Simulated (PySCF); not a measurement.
Work out the structure from these simulated measurements.

Formula: C7H8O2.

| Property | Result |
| --- | --- |
| UV, first state | lowest singlet excitation: 5.89 eV (211 nm, f = 0.006) [TDDFT wB97X-D/def2-SVPD] |
| 13C NMR | chemical shifts (computed TMS as zero) by class: 178.9 (1 C), 140.7 (1 C), 139.1 (1 C), 41.8 (1 C), 41.3 (1 C), 31.3 (1 C), 29.3 (1 C) ppm [GIAO PBE0/pcSseg-1] |
| 1H NMR | chemical shifts (computed TMS as zero) by class: 6.15 (1 H), 5.80 (1 H), 5.76 (1 H), 3.54 (1 H), 2.52 (1 H), 2.49 (1 H), 1.97 (1 H), 0.39 (1 H) ppm [GIAO PBE0/pcSseg-1] |
| Dipole | 2.04 D [wB97X-D/def2-SVPD] |
| Rotational structure | rotational constants A, B, C: 3.282, 1.432, 1.152 GHz [GFN2-xTB] |
| NMR, other nuclei | isotropic shieldings of nuclei other than C and H, by class: -98 (1 O), 140 (1 O) ppm [GIAO PBE0/pcSseg-1] |
| Polarisability | 81.1 au [wB97X-D/def2-SVPD] |
| UV, strongest line | among the 8 lowest singlet transitions: S5 at 7.46 eV (166 nm, f = 0.191) [TDDFT wB97X-D/def2-SVPD] |

Electronic properties: PySCF, gas phase, density fitting. Levels stand in brackets. The structure is a single GFN2-xTB conformer in the gas phase; no vibrational or solvent corrections. NMR values are class means; diastereotopic atoms form classes of their own.

**Question.** What is the compound? Reason from the data.

**Answer.** Numbering: `[O:1]=[C:2]([OH:3])[C@@:4]12[CH2:5][CH:6]=[CH:7][C@@H:8]1[CH2:9]2`. Its formula, C7H8O2, gives 4 degrees of unsaturation: 2 rings and 2 π bonds in the structure found. 7 carbons fall into 7 classes; from least to most shielded: carboxylic acid carbon [C2] (178.9 ppm), alkene CH carbon [C7] (140.7 ppm), alkene CH carbon [C6] (139.1 ppm), sp3 carbon at a ring junction [C8] (41.8 ppm), allylic carbon [C5] (41.3 ppm), sp3 carbon at a ring junction [C4] (31.3 ppm), three-membered-ring carbon [C9] (29.3 ppm). Hydrogen classes from least to most shielded: 1 H on an alkene CH carbon, C7 (6.15 ppm), 1 H on an acid hydroxyl oxygen, O3 (5.80 ppm), 1 H on an alkene CH carbon, C6 (5.76 ppm), 1 H on an allylic carbon, C5 (3.54 ppm), 1 H on an sp3 carbon at a ring junction, C8 (2.52 ppm), 1 H on an allylic carbon, C5 (2.49 ppm), 1 H on a three-membered-ring carbon, C9 (1.97 ppm), 1 H on a three-membered-ring carbon, C9 (0.39 ppm). The other shieldings belong to: -98 ppm, acid carbonyl oxygen [O1]; 140 ppm, acid hydroxyl oxygen [O3]. The optimised geometry has point group C1 and is an asymmetric top. Structure: `O=C(O)[C@@]12CC=C[C@@H]1C2`. Computed isomers that give other values at the same levels: `Cc1cc(=O)cc(C)o1` (lowest singlet excitation: 4.27 eV (291 nm, f = 0.000)); `O=C(O)C1=CC=CCC1` (13C chemical shifts (computed TMS as zero) by class: 171.4 (1 C), 145.0 (1 C), 142.9 (1 C), 131.8 (1 C), 131.3 (1 C), 26.8 (1 C), 22.7 (1 C) ppm); `OCc1ccc(O)cc1` (13C chemical shifts (computed TMS as zero) by class: 162.6 (1 C), 136.7 (1 C), 132.1 (2 C), 118.3 (2 C), 69.1 (1 C) ppm). The assignments are read from this structure; whether some other isomer fits the data as well wasn't checked. The mirror image fits equally.

Wall time of the runs with 17 atoms in the input: PBE0/pcSseg-1 NMR shielding (3 runs), 40 to 78 s each; TDDFT wB97X-D/def2-SVPD (2 runs), 42 s to 2.9 min each. They ran on one thread of Arm Neoverse V1 (where recorded). The times give a sense of scale, and aren't a controlled comparison. Some hosts were shared with other jobs, which can slow a run.
